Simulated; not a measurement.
1-chloro-2-methylprop-1-ene (C₄H₇Cl), SMILES CC(C)=CCl.

The structure is a stationary point at PBE0-D3(BJ)/def2-SVP.

Two levels are set side by side: PBE/def2-SVPD and PBE0/def2-SVPD. Energy differences of separate SCF runs at the same geometry; the states with an electron removed or added have multiplicity 2 and 2. Differences are taken from unrounded values.

```csv
quantity,PBE0
vertical ionisation energy (eV),8.95
vertical singlet–triplet gap (eV),4.01
```

**Question.** What does PBE give, and how far is it from PBE0? (The exact figures need the calculation; the answer reports its results.)

**Answer.** 
```tsv
quantity	PBE	PBE minus PBE0
vertical ionisation energy (eV)	8.80	-0.15
vertical singlet–triplet gap (eV)	4.09	0.08
```

Here PBE gives about what the other level gives.
